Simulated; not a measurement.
Breaking the B1–F4 bond in BFH2 (SMILES BF) (multiplicity 1 held, fragments rigid). Energies count from the point at 1.321 Å.
Geometry at that point (charge 0, multiplicity 1):
```xyz
4

B     -0.09666    -0.34947    -0.56788
H     -1.20053    -0.38395    -1.01906
H      0.84754    -0.89231    -1.05483
F      0.09292     0.33596     0.54592
```

Restricted levels (R-, RO-) in cc, def2 and unpolarised 6-31G sets keep to the state of the molecule at rest. U- levels take the lowest unrestricted solution at each point, which mixes spins at long bonds. Curves can end on different states.

Correlated levels freeze the cores.

Programs: an electronic-structure code (Gaussian basis) for Hartree–Fock, density functionals and correlated methods. Each number belongs to the level named beside it.

Energies in eV.

| R (Å) | U-HF/cc-pVDZ | U-MP2/cc-pVDZ | R-SCS-MP2/cc-pVDZ | R-CCSDT(Q)/cc-pVDZ |
|---|---|---|---|---|
| 1.057 | 2.90 | 3.12 | 3.12 | 3.13 |
| 1.189 | 0.55 | 0.64 | 0.65 | 0.65 |
| 1.321 | 0.00 | 0.00 | 0.00 | 0.00 |
| 1.454 | 0.29 | 0.22 | 0.21 | 0.20 |
| 1.586 | 0.95 | ___ | 0.81 | 0.80 |
| 1.784 | 2.19 | 2.00 | 1.98 | 1.95 |
| 1.982 | 3.44 | ___ | 3.16 | 3.09 |
| 2.313 | 4.80 | 5.87 | 4.88 | 4.69 |
| 2.643 | 5.15 | 6.76 | 6.21 | 5.78 |
| 3.039 | 5.28 | 7.07 | 7.35 | 6.48 |
| 3.568 | 5.33 | ___ | 8.26 | 6.74 |
| 4.229 | 5.35 | 7.21 | 8.57 | 6.74 |

Complete the blanks.


- 1.982, U-MP2/cc-pVDZ: 3.20
- 1.586, U-MP2/cc-pVDZ: 0.83
- 3.568, U-MP2/cc-pVDZ: 7.18

Doubts at one or more of the structures used: a spin-contaminated determinant (U-HF/cc-pVDZ, U-MP2/cc-pVDZ); a restricted determinant that unrestricted orbitals would lower (R-SCS-MP2/cc-pVDZ, R-CCSDT(Q)/cc-pVDZ); T1 above 0.05 (R-CCSDT(Q)/cc-pVDZ); other coupled-cluster roots lie near (R-CCSDT(Q)/cc-pVDZ).

The program is a code for electronic structure.
